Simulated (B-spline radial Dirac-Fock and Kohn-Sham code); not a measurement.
# Internal conversion coefficients of Bk at 500 keV

Z = 97 (berkelium), transition energy 500 keV. These are calculated numbers from a radial finite-basis atomic code; the model is a Dirac-Hartree-Slater potential of the neutral atom with a Latter tail (no hole, which puts coefficients of high multipoles low close above an edge), finite nucleus with surface currents. Subshells that would emit electrons below 1 keV are left out.

```csv
subshell,electron energy (keV),E1,E2,E4,E5,M1
K,368.44,0.0127,0.0344,0.195,0.427,0.305
L1,474.74,0.00183,0.00722,0.107,0.357,0.0549
L2,475.63,0.000425,0.0111,0.390,1.54,0.00793
L3,480.56,0.000202,0.00264,0.0538,0.207,0.000210
M1,493.45,0.000429,0.00182,0.0310,0.110,0.0133
M2,493.86,0.000111,0.00305,0.114,0.463,0.00216
M3,495.02,5.61e-05,0.000774,0.0163,0.0641,5.96e-05
M4,495.65,1.19e-06,1.17e-05,0.00141,0.0153,1.40e-06
M5,495.87,1.35e-06,5.13e-06,0.000572,0.00433,9.86e-07
N1,498.25,0.000119,0.000515,0.00908,0.0325,0.00371
N2,498.44,3.08e-05,0.000856,0.0324,0.133,0.000605
N3,498.75,1.56e-05,0.000219,0.00463,0.0184,1.67e-05
N4,499.05,3.82e-07,3.79e-06,0.000461,0.00505,4.51e-07
N5,499.10,4.31e-07,1.64e-06,0.000188,0.00143,3.15e-07
N6,499.49,1.26e-09,5.26e-09,2.33e-07,4.31e-06,9.33e-10
N7,499.50,1.94e-09,6.48e-09,1.73e-07,2.94e-06,1.34e-09
total,,0.0160,0.0632,0.969,3.44,0.389
```

Task: For a pure E1 transition, what fraction of decays emits a photon?

Result: 1/(1 + α) = 0.984 with the total α = 0.0160; the total includes the outer subshells that are not listed.
